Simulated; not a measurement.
**How the barrier moves along a series**

Β-hydrogen elimination: in every member these bonds form or tighten: H–Si; these break or loosen: C–H, O–Si. Only the spectator groups change.

Gas-phase electronic energies, without zero-point energy, by CCSD(T) at an estimated basis limit (MP2 extrapolated from triple and quadruple zeta, plus CCSD(T) − MP2 in triple zeta); the program, def2-TZVPP and QZVPP, frozen cores, on PBE0-D4/def2-TZVP structures. Extrapolation: Hartree–Fock as exp(−7.88 √X), correlation as X^−2.97. All energies, in kcal/mol, count from the reactant; the end structure is reached by relaxing down from the saddle. Brackets give SMILES, or, where every atom is bracketed, only which atoms are joined. Steps whose reference was doubtful or whose search ended elsewhere are left out.

| reactants | products | saddle | end structure | saddle by PBE0-D4/TZ |
| --- | --- | --- | --- | --- |
| CH₃F₃OSi ([CH3][O][Si]([F])([F])[F]) | SiHF₃ ([F][SiH]([F])[F]) + CH₂O ([CH2][O]) | 86.64 | 47.91 | 82.32 |
| CH₄F₂OSi ([CH3][O][SiH]([F])[F]) | SiH₂F₂ ([F][SiH2][F]) + CH₂O ([CH2][O]) | 81.43 | 50.21 | 76.61 |
| CH₇NOSi ([CH3][O][SiH2][NH2]) | SiNH₅ ([NH2][SiH3]) + CH₂O ([CH2][O]) | ? | 48.78 | 70.44 |
| C₂H₈OSi (CO[SiH2]C) | CH₆Si ([CH3][SiH3]) + CH₂O ([CH2][O]) | 79.48 | 45.42 | 75.04 |

(1) What is the height of the saddle for CH₇NOSi ([CH3][O][SiH2][NH2])? (An estimate is asked for; the value comes from the calculation.)

(2) How do the PBE0-D4 saddles lie against the coupled-cluster estimate?

No T1 diagnostic of these runs exceeds 0.016.

For scale, one of the runs: CCSD(T)/def2-TZVPP, 247 basis functions, launched by `dft run in.yaml --threads 4 --pin off --events-out ev --progress --plain --max-ram 9574MiB`. Hardware: 4 CPU threads of an Arm Neoverse V1, shared host. Wall time 2 min; peak host memory 5.1 GiB.

Answers

(1) The calculation gives: 74.96 kcal/mol relative to the reactant, the lowest of the series.

(2) All lower, by 4.32 to 4.81 kcal/mol.
